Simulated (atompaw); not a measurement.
## Fr (Z = 87) PAW (atompaw): all-electron and pseudo phase curves

Fr, PAW, made with atompaw 4.2.0.5 (PBE, scalar-relativistic). Core [Rn], reference 6d0 7s0.75 7p0 (charge +0.25). Waves: 7s (bound): rc 3.00 bohr; 7s channel at 4.3 Ry: rc 3.00 bohr; 7p (bound, empty): rc 3.00 bohr; 7p channel at 3.9 Ry: rc 3.00 bohr; 6d (bound, empty): rc 3.00 bohr; 6d channel at 0.55 Ry: rc 3.00 bohr. Local part: ultrasoft scheme with l = 3 at -0.5 Ry, radius 2.35 bohr. Core correction: smooth core density matched at 1.80 bohr. Augmentation charge: sinc compensation charge, radius 2.80 bohr; PAW radius 3.00 bohr; waves and projectors: custom polynom2 7 10 vanderbiltortho.

The phase is arctan(r·u′/u) with u = r·R(r), unwrapped; energies in Ry, scanned from -2 to 5 Ry. A pole is an energy at which the radial function vanishes at the test radius. The pseudo phase is shifted by a multiple of π to meet the all-electron one at the reference energy, and phase errors are pseudo minus all-electron; the curves can meet again beyond the range given. Levels narrower than the energy grid can be missing from the lists of poles.

Q: For each channel, where are the poles, and over which energies does the pseudopotential scatter like the atom?

A:

```tsv
channel	radius (bohr)	reference energy (Ry)	poles, all-electron	poles, pseudo	unbroken range about the reference energy with phases within 0.05 rad	phase error 1 Ry above the reference energy (rad)
s	3.00	-0.22	-1.97, 3.87	1.77, 3.89	-1.4 to 0.3	-0.522
p	3.00	-0.09	-0.39	-0.40, 3.30	-0.9 to 1.3	-0.017
d	3.00	-0.08	1.78	1.77, 4.83	below 3.2	-0.000
```

Note: ghost states, extra bound levels that the all-electron valence spectrum of the same l lacks: s at -65.1 eV, p at -14.0 eV. A true bound ghost makes a file unfit for plane-wave use.

Phases in the d channel:

```csv
E (Ry),all-electron,pseudo
-2.00,1.313,1.312
-1.76,1.292,1.292
-1.52,1.266,1.266
-1.28,1.233,1.233
-1.04,1.187,1.187
-0.80,1.120,1.120
-0.56,1.014,1.014
-0.32,0.823,0.823
-0.08,0.432,0.432
0.16,-0.277,-0.277
0.40,-0.885,-0.885
0.64,-1.187,-1.187
0.88,-1.341,-1.341
1.12,-1.433,-1.434
1.36,-1.496,-1.496
1.60,-1.542,-1.543
1.84,-1.579,-1.581
2.08,-1.611,-1.614
2.32,-1.641,-1.645
2.56,-1.670,-1.677
2.80,-1.700,-1.714
3.04,-1.733,-1.759
3.28,-1.772,-1.825
3.52,-1.823,-1.944
3.76,-1.891,-2.262
4.00,-1.996,-3.523
4.24,-2.176,-4.362
4.48,-2.534,-4.578
4.72,-3.205,-4.679
4.96,-3.845,-4.747
```

Run time: the atompaw run behind this took 38 s (wall time) on one thread (processor not recorded).
